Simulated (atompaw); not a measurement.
PBE PAW (atompaw) dataset for osmium, scalar-relativistic all-electron reference.

* Element: osmium
* Generator: atompaw 4.2.0.5
* Type: PAW
* Functional: PBE
* Relativity: scalar-relativistic
* Frozen core: [Xe] 4f14
* Valence charge: 8
* Reference configuration: 5d6 6s2 6p0
* Partial waves: 6s (bound): rc 2.65 bohr; 6s channel at 4.45 Ry: rc 2.65 bohr; 6p (bound, empty): rc 3.00 bohr; 6p channel at 0.8 Ry: rc 3.00 bohr; 5d (bound): rc 3.00 bohr; 5d channel at -0.05 Ry: rc 2.05 bohr
* Local potential: troulliermartins scheme with l = 3 at 1 Ry, radius 2.75 bohr
* Core correction: smooth core density matched at 1.65 bohr
* Augmentation charge: sinc compensation charge, radius 2.70 bohr; PAW radius 3.00 bohr; waves and projectors: custom polynom vanderbiltortho

All-electron outer shells of the reference configuration (PBE, scalar-relativistic, ld1.x):

| shell | level (eV) | outermost node (bohr) | outermost maximum (bohr) |
| --- | --- | --- | --- |
| 4f | -51.98 | – | 0.40 |
| 5p | -50.84 | 0.55 | 1.03 |
| 5d | -6.25 | 0.60 | 1.36 |
| 6s | -6.15 | 1.20 | 2.48 |
| 6p | -1.27 | 1.44 | 3.56 |

Task: Does this generation succeed?

Result: No. atompaw 4.2.0.5 stopped with "atompaw: The overlap operator has at least one negative eigenvalue!": the overlap operator built from these waves and projectors is not positive definite.

Timing: the atompaw run behind this lasted 8.4 s of wall time on one thread (processor not recorded).
